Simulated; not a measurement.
Competing steps

Reactants: C₂H₇BOS ([CH3][O][B]([CH3])[SH]) (brackets give SMILES or just the links). Saddle points were found for several chosen steps; others may exist. Gas-phase electronic energies, without zero-point energy, by CCSD(T) at an estimated basis limit (MP2 extrapolated from triple and quadruple zeta, plus CCSD(T) − MP2 in triple zeta); the program, def2-TZVPP and QZVPP, frozen cores, on PBE0-D4/def2-TZVP structures. Extrapolation: Hartree–Fock as exp(−7.88 √X), correlation as X^−2.97. No counterpoise correction.

Question: Rank the steps by the energy of their saddle points, lowest first, and give each saddle's height above the lowest. (Judge from chemistry; the value comes from the calculation.)
A. ring closure by C–H transfer, to C₂H₅BO ([CH3][B]1[CH2][O]1) + H₂S (breaks or loosens B–S, C–H; forms B–C, H–S)
B. 1,2-elimination, to CH₃BS ([CH3][B][S]) + CH₄O ([CH3][OH]), still joined by a dative B–O bond (breaks or loosens B–O, H–S; forms H–O)

Answer: The calculation gives: B (0.0 kJ/mol), A (127.6 kJ/mol). Heights count from the lowest.

The lowest of these saddles lies at 176.1 kJ/mol relative to the reactant.

Question: Does the lowest of these saddles lead to the lowest end structure (the products still in contact)? (Judge from chemistry; the calculation decides.)

Answer: By the calculation: Yes. Relative to the reactant, the ends lie at 148.9 (CH₃BS ([CH3][B][S]) + CH₄O ([CH3][OH])); 212.2 (C₂H₅BO ([CH3][B]1[CH2][O]1) + H₂S) kJ/mol.

T1 diagnostic: at most 0.015.

For scale, one of the runs: CCSD(T)/def2-TZVPP, 264 basis functions, launched by `dft run in.yaml --threads 8 --pin off --events-out ev --progress --plain --max-ram 19148MiB`. The run took 92 s on 8 CPU threads of an Arm Neoverse V1 (shared host), with 6.6 GiB of host memory at its peak.
